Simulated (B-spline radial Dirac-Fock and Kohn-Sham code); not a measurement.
ΔSCF core binding energies without Breit or QED terms, calculated with an atomic code on a B-spline grid.

A sound run for the free radium atom, configuration 1s2 2s2 2p6 3s2 3p6 3d10 4s2 4p6 4d10 4f14 5s2 5p6 5d10 6s2 6p6 7s2: The ground state converged in 11 iterations, with total energy -25027.90534 Ha, virial ratio 1.83614 and highest orbital energy -4.52 eV. ΔSCF binding energies: K (1s) 104546.6 eV, L3 (2p3/2) 15502.0 eV, M5 (3d5/2) 3119.9 eV.

A second run, with one unsound setting: The ground state converged in 8 iterations, with total energy -24432.02613 Ha, virial ratio 1.77266 and highest orbital energy 2292.58 eV. ΔSCF binding energies: K (1s) 103801.5 eV, L3 (2p3/2) 14823.0 eV, M5 (3d5/2) 2515.9 eV.

```
iter   energy (Ha)        error
   1   -24408.73095478  3.27e+00
   2   -24426.21370041  8.00e-01
   3   -24431.71343852  1.85e-01
   4   -24432.00882404  4.31e-02
   5   -24432.02137874  2.38e-02
   6   -24432.02613031  6.82e-04
   7   -24432.02613418  3.65e-05
   8   -24432.02613419  7.46e-07
```

Task: Which fault fits the second run best?
A. functional not served
B. tolerance below the noise
C. unbound anion
D. box too small

Result: D. The input had rmax = 1.0: rmax squeezes the outer orbitals.
